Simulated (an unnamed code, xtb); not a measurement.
One start relaxed at several levels (xtb for GFN2-xTB, else the unnamed code in def2-SVP; the unnamed code runs restricted): Si(OEt)4, ligands placed rigidly round Si4: trigonal monopyramidal.

```xyz
33

C      0.7181     2.6707     2.0510
C     -0.2277     1.8026     1.2350
O      0.4795     0.6909     0.7325
Si    -0.0220    -0.3719    -0.3863
O     -0.1076     0.8222    -1.4824
C      0.4899     0.8557    -2.7595
C     -0.0762     2.0267    -3.5473
O     -1.3133    -0.7267     0.5294
C     -2.5479    -1.2613     0.1074
C     -3.3628    -1.6640     1.3266
O      1.3566    -1.2118    -0.2063
C      1.7520    -1.9670     0.9176
C      3.2078    -2.3769     0.7614
H      0.1784     3.5171     2.4678
H      1.5262     3.0351     1.4228
H      1.1465     2.0865     2.8609
H     -0.6519     2.3749     0.4024
H     -1.0545     1.4443     1.8568
H      1.5732     0.9599    -2.6400
H      0.2952    -0.0881    -3.2811
H     -1.1474     1.9031    -3.6848
H      0.4036     2.0867    -4.5205
H      0.0969     2.9529    -3.0058
H     -2.3712    -2.1282    -0.5387
H     -3.0789    -0.5036    -0.4784
H     -4.3273    -2.0554     1.0156
H     -3.5170    -0.8017     1.9695
H     -2.8349    -2.4264     1.8937
H      1.1091    -2.8499     0.9941
H      1.6173    -1.3695     1.8258
H      3.8408    -1.4950     0.7065
H      3.5153    -2.9836     1.6081
H      3.3343    -2.9490    -0.1539
```
Charge 0, spin multiplicity 1.

Bonds are judged by distance (1.2 times the sum of covalent radii, 1.32 for bridging hydrogen, 1.5 where pieces are held stiffly; atoms across a flat four-ring of two O, N, S or halogen bridges, and doubly bridged s-block atoms, are not joined).

```
level                                                    first stationary point  lowering from it (kcal/mol)                                                   final structure  point group  C–C bonds (Å)   C–O bonds (Å)  O–Si bonds (Å)  lowest mode (cm⁻¹)  rough cost (core-s, shared machine)
--------  ---------------------------------------------------------------------  ---------------------------  ----------------------------------------------------------------  -----------  -------------  --------------  --------------  ------------------  -----------------------------------
GFN2-xTB   very flat minimum (lowest mode 6 cm⁻¹; its symmetry is not resolved)                          0.0  same bonds, four-coordinate with largest angles of 118° and 117°           C1          1.521  1.409 to 1.410  1.622 to 1.625                   6                                    -
PBE       very flat minimum (lowest mode 15 cm⁻¹; its symmetry is not resolved)                          0.0                                           same bonds, tetrahedral           S4          1.520  1.427 to 1.428           1.662                  15                                 4000
PBE0      very flat minimum (lowest mode 15 cm⁻¹; its symmetry is not resolved)                          0.0                                           same bonds, tetrahedral           S4          1.511           1.411           1.644                  15                                10000
```

GFN2-xTB: Another start of this set ends 1.78 kcal/mol lower at this level (tetrahedral; that end against this one: another conformation, C–C–O–Si torsions 66/79/81/171° against 69/155/161°; C1).
PBE: Another start of this set ends 0.32 kcal/mol lower at this level (tetrahedral; that end against this one: another conformation, C–C–O–Si torsions 83/157/158° against 162/163/164°; C2).
PBE0: Another start of this set ends 0.21 kcal/mol lower at this level (tetrahedral; that end against this one: another conformation, C–C–O–Si torsions 83/162/163/164° against 165°; C1).
